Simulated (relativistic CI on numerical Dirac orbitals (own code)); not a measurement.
## What each ingredient does to the levels of Cf86+

Base calculation: Dirac-Coulomb-Breit CI, separate exchange-only KLI orbitals for each configuration, model QED (radiative potential, 1s self-energy scaled to tabulated hydrogen-like ionisation energies), unscaled Slater integrals.

Configurations in the expansion (outside the closed core [Ne]): 3s², 3s3p, 3p², 3s3d, 3d², 3p3d, 3p4s, 3s4s, 3d4s, 3s4p, 3s4d, 3s4f, 3s5s, 3s5p, 4s², 3s5d, 3s5f, 3s5g, 3s6s, 3s6p, 3s6d. Levels of other configurations are missing.

Variants: (1) configuration mixing switched off. Shifts of the energy above 3s² ¹S0, in eV, for the lowest level and the first level of each name with at least 55 % of one term (blank where a level changes its place among those of its configuration and J or its character, or is not in the variant):

| Level | Base | Δ(1) |
| --- | --- | --- |
| 3s² ¹S0 | 0.00 | 0.00 |
| 3s3p ³P°0 | 226.02 | -3.99 |
| 3s3p ³P°1 | 250.25 | -3.25 |
| 3p² ³P0 | 534.01 | -6.63 |
| 3s3p ³P°2 | 1701.59 | -4.00 |
| 3s3p ¹P°1 | 1755.17 | -1.76 |
| 3p² ³P1 | 1987.29 | -3.98 |
| 3s3d ³D1 | 2006.19 | -4.58 |
| 3p3d ³F°2 | 2246.68 | -4.56 |
| 3s3d ³D3 | 2307.70 | -4.51 |
| 3s3d ¹D2 | 2331.81 | -7.26 |
| 3p² ³P2 | 3472.00 | -4.46 |
| 3p² ¹S0 | 3500.78 | -1.98 |
| 3p3d ³P°1 | 3759.04 | -4.83 |
| 3p3d ³P°0 | 3759.08 | -4.86 |
| 3p3d ³F°4 | 4029.69 | -4.49 |
| 3d² ³F2 | 4033.29 | -4.93 |
| 3p3d ³D°3 | 4070.71 | -4.36 |
| 3d² ³P0 | 4073.38 | -6.29 |
| 3p3d ¹P°1 | 4089.62 | -5.90 |
| 3d² ³F3 | 4328.99 | -4.59 |
| 3d² ¹G4 | 4349.43 | -4.59 |

At this charge energies of transitions that change n are usually good to better than 1 %, and those within a shell (Δn = 0) to a few per cent.

Ionisation energy from the two ground configurations alone: base 14082.5 eV. The NIST ASD value (theoretical) is 14080 eV.

LS names give the leading component of a level, which can be under half, so a name can repeat, a term be missing and a line seem to break the LS rules.

Timing: two timed runs behind this took 1.1 s of wall time each, on one thread (processor not recorded).
